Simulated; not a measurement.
Program: an electronic-structure code.

The input (input.yaml):

```yaml
crystal:
  periodic: [false, false, false]
  atoms:
    - { symbol: B, position_ang: [-0.459019, -0.683964, -2.332099] }
    - { symbol: B, position_ang: [0.085092, 0.285716, -1.048776] }
    - { symbol: O, position_ang: [0.697386, 1.545347, -1.087293] }
    - { symbol: C, position_ang: [0.752233, 1.490829, 0.342452] }
    - { symbol: "N", position_ang: [0.111152, 0.171455, 0.391592] }
    - { symbol: Si, position_ang: [-0.34575, -0.898457, 1.687489] }
    - { symbol: H, position_ang: [0.268986, -1.467206, -2.895508] }
    - { symbol: H, position_ang: [-1.597921, -0.633591, -2.735058] }
    - { symbol: H, position_ang: [1.792894, 1.513231, 0.713977] }
    - { symbol: H, position_ang: [0.168566, 2.305503, 0.808449] }
    - { symbol: H, position_ang: [-0.958085, -2.099042, 1.054744] }
    - { symbol: H, position_ang: [-1.330777, -0.257566, 2.609585] }
    - { symbol: H, position_ang: [0.835642, -1.306856, 2.505145] }
basis:
  gaussian: { orbitals: def2-SVP }
hamiltonian:
  xc: b3lyp
neb:
  order_check: false
  images: 7
  f_tol: 0.05
  max_iterations: 8
  max_displacement: 0.02
  optimiser: lbfgs
  final_atoms:
    - { symbol: H, position_ang: [-1.2810772, 0.90575088, 0.95599708] }
    - { symbol: H, position_ang: [1.0737504, -1.63621463, 1.16345223] }
    - { symbol: H, position_ang: [-1.31893558, -1.8723929, 1.25137782] }
    - { symbol: H, position_ang: [0.45571847, 2.52542977, 0.92036069] }
    - { symbol: H, position_ang: [1.58005891, 1.17002282, 1.33050488] }
    - { symbol: H, position_ang: [-1.6321705, -1.06013567, -1.60377723] }
    - { symbol: H, position_ang: [0.18723284, -1.56672147, -2.47189011] }
    - { symbol: Si, position_ang: [-0.19126455, -1.37993629, 0.40175216] }
    - { symbol: "N", position_ang: [-0.38027777, 0.56001293, 0.62693669] }
    - { symbol: C, position_ang: [0.76220499, 1.49666435, 0.66876951] }
    - { symbol: O, position_ang: [1.1066531, 1.34609104, -0.7048187] }
    - { symbol: B, position_ang: [0.06562486, 0.45796992, -0.92645336] }
    - { symbol: B, position_ang: [-0.40711896, -0.98114176, -1.59751266] }
  initial_path: idpp
```

Command:

```bash
$ dft run input.yaml --threads 2 --pin off --max-ram 3072MiB --backend cpu --events-out ev --progress --plain --runs-dir out
```

Task: What happens when this is run?

Result: The input was rejected before any iteration.

```
Error: 12 input errors — fix all and re-run
  1. invalid value for `neb.final_atoms`: atom 0 is H but atom 0 of crystal.atoms is B — the final endpoint must list the same atoms in the same order
  2. invalid value for `neb.final_atoms`: atom 1 is H but atom 1 of crystal.atoms is B — the final endpoint must list the same atoms in the same order
  3. invalid value for `neb.final_atoms`: atom 2 is H but atom 2 of crystal.atoms is O — the final endpoint must list the same atoms in the same order
  4. invalid value for `neb.final_atoms`: atom 3 is H but atom 3 of crystal.atoms is C — the final endpoint must list the same atoms in the same order
  5. invalid value for `neb.final_atoms`: atom 4 is H but atom 4 of crystal.atoms is N — the final endpoint must list the same atoms in the same order
  6. invalid value for `neb.final_atoms`: atom 5 is H but atom 5 of crystal.atoms is Si — the final endpoint must list the same atoms in the same order
  7. invalid value for `neb.final_atoms`: atom 7 is Si but atom 7 of crystal.atoms is H — the final endpoint must list the same atoms in the same order
  8. invalid value for `neb.final_atoms`: atom 8 is N but atom 8 of crystal.atoms is H — the final endpoint must list the same atoms in the same order
  9. invalid value for `neb.final_atoms`: atom 9 is C but atom 9 of crystal.atoms is H — the final endpoint must list the same atoms in the same order
 10. invalid value for `neb.final_atoms`: atom 10 is O but atom 10 of crystal.atoms is H — the final endpoint must list the same atoms in the same order
 11. invalid value for `neb.final_atoms`: atom 11 is B but atom 11 of crystal.atoms is H — the final endpoint must list the same atoms in the same order
 12. invalid value for `neb.final_atoms`: atom 12 is B but atom 12 of crystal.atoms is H — the final endpoint must list the same atoms in the same order
```

Timing: the B3LYP/def2-SVP path search behind this (13 atoms in its input) lasted 0.03 s of wall time on 2 threads of Intel Xeon Platinum 8259CL (Skylake/Cascade Lake). The host was shared with other jobs. The program was a development build.
